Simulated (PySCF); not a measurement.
Theory: delta-SCF UKS SCAN, pcX-2 on the ionised atom, pcseg-1 elsewhere, spin-free X2C (PySCF). Geometries: GFN2-xTB; isolated species, one conformer each. Values against the vacuum level.

Question: Rank by computed C 1s binding energy, lowest first.
A. C5 in `[NH2:1][Si@H:2]1[CH:3]=[CH:4][CH2:5][O:6]1`
B. C2 in `[O:1]=[CH:2][Si@H:3]1[CH2:4][CH2:5][O:6]1`
C. C1 in `[CH2:1]=[C:2]1[CH2:3][O:4][Si@H:5]1[OH:6]`
D. C4 in `[O:1]=[C:2]1[CH2:3][CH2:4][SiH2:5][O:6]1`
E. C1 in `[CH2:1]=[C:2]1[CH2:3][Si@@H:4]([OH:5])[O:6]1`
F. C2 in `[O:1]=[CH:2][C@H:3]1[CH2:4][SiH2:5][O:6]1`

Answer: E (289.57 eV), C (290.37 eV), D (290.78 eV), A (292.18 eV), B (293.15 eV), F (293.52 eV).

From the lowest up, the atoms are bonded to: C (double bond) and 2 H (289.57); C (double bond) and 2 H (290.37); C, 2 H and Si (290.78); O, C and 2 H (292.18); O (double bond), H and Si (293.15); O (double bond), C and H (293.52).

Question: Order these sites by rising O 1s binding energy.
A. O5 in `[CH2:1]=[C:2]1[CH2:3][Si@@H:4]([OH:5])[O:6]1`
B. Oxygen in `O[Si@H]1C=CCN1`
C. O6 in `[O:1]=[C:2]1[CH2:3][CH2:4][SiH2:5][O:6]1`
D. Oxygen in `N[Si@H]1C=CCO1`

Answer: D (537.79 eV), B (538.22 eV), C (538.86 eV), A (539.12 eV).

From the lowest up, the atoms are bonded to: C and Si (537.79); H and Si (538.22); C and Si (538.86); H and Si (539.12).

Question: Order these sites by rising Si 1s binding energy.
A. Silicon in `O[Si@H]1C=CCN1`
B. Silicon in `O=C[Si@H]1CCO1`
C. Silicon in `C=C1C[Si@@H](O)O1`
D. Silicon in `O=C[C@H]1C[SiH2]O1`

Answer: A (1846.80 eV), B (1847.21 eV), D (1847.57 eV), C (1847.91 eV).

The highest is bonded to 2 O, C and H, the lowest to O, N, C and H; the range is 1.11 eV.

1 of these hole states is spin-contaminated (⟨S²⟩ 0.90, against 0.75; counted from 0.85) and less certain.

Timing: 7 timed runs behind this (inputs of 12 to 13 atoms) needed 66 s to 2.6 min of wall time each (median 1.9 min), on one thread of Arm Neoverse N1 or Arm Neoverse V1. The hosts were shared, so the times are rough.
